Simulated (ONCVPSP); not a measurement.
**LDA (Perdew-Zunger) ONCV dataset for Tm (Z = 69), scalar-relativistic all-electron reference.**

Input for ONCVPSP 4.0.1:

```
# ATOM AND REFERENCE CONFIGURATION
# atsym  z   nc   nv     iexc    psfile
  Tm 69.00   12    1        3      upf
#
#   n    l    f
    1    0    2.00
    2    0    2.00
    2    1    6.00
    3    0    2.00
    3    1    6.00
    3    2   10.00
    4    0    2.00
    4    1    6.00
    4    2   10.00
    4    3   12.00
    5    0    2.00
    5    1    6.00
    5    2    1.00
#
# PSEUDOPOTENTIAL AND OPTIMIZATION
# lmax
    2
#
#   l,   rc,      ep,       ncon, nbas, qcut
    0    1.60    0.11    4    7    3.90
    1    1.90    0.14    4    9    4.20
    2    1.60    0.00    4    8    6.70
#
# LOCAL POTENTIAL
# lloc, lpopt,  rc(5),   dvloc0
    2    5    1.60    0.00
#
# VANDERBILT-KLEINMAN-BYLANDER PROJECTORs
# l, nproj, debl
    0    2    1.10
    1    3    1.50
    2    0    3.20
#
# MODEL CORE CHARGE
# icmod, fcfact, rcfact
    0    0.00    0.00
#
# LOG DERIVATIVE ANALYSIS
# epsh1, epsh2, depsh
   -2.00    5.00    0.02
#
# OUTPUT GRID
# rlmax, drl
    6.00    0.01
#
# TEST CONFIGURATIONS
# ncnf
    4
# nvcnf
#   n    l    f
    2
    5    2    1.00
    6    0    2.00
#
    2
    5    2    1.00
    6    0    1.00
#
    2
    5    2    1.00
    6    0    1.50
#
    2
    5    2    1.00
    6    1    2.00
#
```

Command:

```bash
oncvpsp.x < Tm.dat > Tm.out
```

The program printed (shortened: citation, most of the input echo, consistency checks and plot data are left out):

```
ONCVPSP  (Optimized Norm-Conservinng Vanderbilt PSeudopotential)
scalar-relativistic version 4.0.1

#   n    l    f        energy (Ha)
    1    0    2.00    -2.1777861E+03
    2    0    2.00    -3.6813684E+02
    2    1    6.00    -3.2525419E+02
    3    0    2.00    -8.3364039E+01
    3    1    6.00    -7.0380886E+01
    3    2   10.00    -5.4322457E+01
    4    0    2.00    -1.7054582E+01
    4    1    6.00    -1.2781743E+01
    4    2   10.00    -7.1069386E+00
    4    3   12.00    -8.9447600E-01
    5    0    2.00    -2.6605445E+00
    5    1    6.00    -1.6553909E+00
    5    2    1.00    -5.6547224E-01

Reference configufation results
  iterations    30
  all-electron total energy (Ha)   -1.35580913D+04

Begin loop to  construct optimized pseudo wave functions
and semi-local pseudopoentials for all angular momenta

   Wellstate for l =  0  n =  7
     eigenvalue =   0.1100
     asymptotic potential =   0.6100
     half-point radius =  4.7950

   Wellstate for l =  0  n =  7
     eigenvalue =   1.2100
     asymptotic potential =   1.7100
     half-point radius =  2.8475

Calculating optimized projector #   1

 for l=   0

    Fraction of norm inside rc  0.036366
    Optimizing pswf for qcut=   3.90 a_B^-1,  ecut=   7.61 Ha
    Residual kinetic energy error=  2.28D-01 Ha
 ERROR pspot:  first pseudo wave function has node,          program will stop
 ERROR pspot: try changing psp parameters for this l
```

The run stopped because the optimised pseudo-wave of the first projector has a node, so the radial equation cannot be inverted for a potential.

The run took about 0.35 s on one core of a shared server CPU.
